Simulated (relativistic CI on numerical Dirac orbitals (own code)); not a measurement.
Computed by Dirac-Coulomb-Breit CI, separate exchange-only KLI orbitals for each configuration, QED by a radiative potential, unscaled Slater integrals (own radial code, finite nucleus).

CI space (outside the closed core [Ar]): 3d10.4s, 3d10.4p, 3d10.4d, 3d10.4f, 3d10.5s, 3d10.5p, 3d10.5d, 3d10.5f, 3d10.5g, 3d9.4s2, 3d10.6s, 3d10.6p, 3d10.6d, 3d9.4s.4p, 3d10.6f, 3d10.7s, 3d9.4s.4d, 3d10.8s, 3d9.4s.4f, 3d9.4s.5s, 3d9.4s.5p, 3d9.4s.5d, 3d9.4s.5f. Double excitations out of closed p, d and f shells are left out; levels of such configurations are missing from the list, as are those of other unlisted configurations, and high levels can miss mixing partners.

At this charge energies of transitions that change n are usually good to better than 1 %, and those within a shell (Δn = 0) to a few per cent.

Outline of the computed level scheme of Bk LXIX. Lowest level of each configuration: 3d10.4s 2S_1/2 at 0.00 eV; 3d10.4p 2P°_1/2 at 161.74 eV; 3d10.4d 2D_3/2 at 823.07 eV; 3d10.4f 2F°_5/2 at 1148.35 eV; 3d10.5s 2S_1/2 at 2130.69 eV; 3d10.5p 2P°_1/2 at 2210.17 eV; 3d10.5d 2D_3/2 at 2527.13 eV; 3d10.5f 2F°_5/2 at 2676.91 eV; 3d10.5g 2G_7/2 at 2750.73 eV.

Some strong electric-dipole decays among the lowest 16 levels: 3d10.5g 2G_9/2 → 3d10.4f 2F°_7/2 (1.1e+14 s⁻¹); 3d10.5g 2G_7/2 → 3d10.4f 2F°_5/2 (1.0e+14 s⁻¹); 3d10.5f 2F°_7/2 → 3d10.4d 2D_5/2 (6.0e+13 s⁻¹); 3d10.5f 2F°_5/2 → 3d10.4d 2D_3/2 (5.5e+13 s⁻¹); 3d10.5s 2S_1/2 → 3d10.4p 2P°_3/2 (3.8e+13 s⁻¹); 3d10.5d 2D_5/2 → 3d10.4p 2P°_3/2 (3.0e+13 s⁻¹); 3d10.5p 2P°_1/2 → 3d10.4s 2S_1/2 (2.5e+13 s⁻¹); 3d10.5p 2P°_1/2 → 3d10.4d 2D_3/2 (2.0e+13 s⁻¹).

LS names give the leading component of a level, which can be under half, so a name can repeat, a term be missing and a line seem to break the LS rules.

Timing: the run behind this took 1.9 s (wall time) on one thread of AMD EPYC 7R43 (Zen 3). The host was shared with other jobs.
